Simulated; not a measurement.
All-electron atom: U XIV in [Xe] 4f14 5d10 6s1. Calculated with a radial shooting solver on a logarithmic mesh with Libxc functionals: non-relativistic Kohn-Sham, LB94 model potential, spin-polarised, spherical densities, point nucleus; open shells are filled with parallel spins first (spin-orbit coupling, left out, can overturn this in heavy ions); relativity is left out, which matters for an element this heavy.

X-ray form factor f0, the Fourier transform of the density (f0(0) = 79):

sin(theta)/lambda (1/angstrom)  f0 (electrons)
0.05                                    78.620
0.1                                     77.507
0.15                                    75.735
0.2                                     73.413
0.25                                    70.677
0.3                                     67.663
0.4                                     61.310
0.5                                     55.164
0.6                                     49.666
0.8                                     40.982
1                                       34.663
1.25                                    28.483
1.5                                     23.423
2                                       16.671

Run time: the run behind this took 0.23 s of wall time on one thread (processor not recorded).
